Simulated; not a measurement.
Reaction (redistribution): `C=C[SiH2]I` + `CS[SiH](Cl)Cl` → `CS[SiH2]I` + `C=C[SiH](Cl)Cl`

Isolated molecules relaxed with PBE0-D4/def2-TZVP; ΔE leaves out vibrations. CCSD(T)/CBS is the MP2 limit (def2-TZVPP, def2-QZVPP) plus CCSD(T) − MP2 in def2-TZVPP, frozen cores. Functionals use def2-TZVPP. Elements past krypton have def2 core potentials. For I outer-core shells are correlated without core-valence functions, which leaves a few kJ/mol of doubt a bond. One conformer a species, not always the lowest.

Q: Is it downhill or uphill in electronic energy at CCSD(T)/CBS, and by how much? (Estimate.)

A: Computed: Downhill: ΔE = -0.04 eV.

Q: What do these levels give: r2SCAN-D4, r2SCAN, BHLYP, CAM-B3LYP, SCS-MP2/def2-TZVPP, CCSD(T)/def2-TZVPP? (Estimate.)

A: The calculation gave: r2SCAN-D4 -0.03, r2SCAN -0.03, BHLYP -0.04, CAM-B3LYP -0.04, SCS-MP2/def2-TZVPP -0.04, CCSD(T)/def2-TZVPP -0.04 eV.

Largest T1 diagnostic among the species: 0.010.

Leaving LDA and LC-ωPBE aside and taking each functional with its dispersion term where it has one, the values, not all of them listed here, spread over 0.01 eV, from B2PLYP to revPBE-D4.

Wall times of runs on species here (9 atoms): revPBE-D4/def2-TZVPP single point (4 runs), 0.7 to 7 s each; PBE0-D4/def2-TZVP vibrational analysis (4 runs), 49 s to 8.4 min each. They ran on 2 to 4 threads of AMD EPYC 9R45 (where recorded). Some hosts were shared, and the program was a development build.
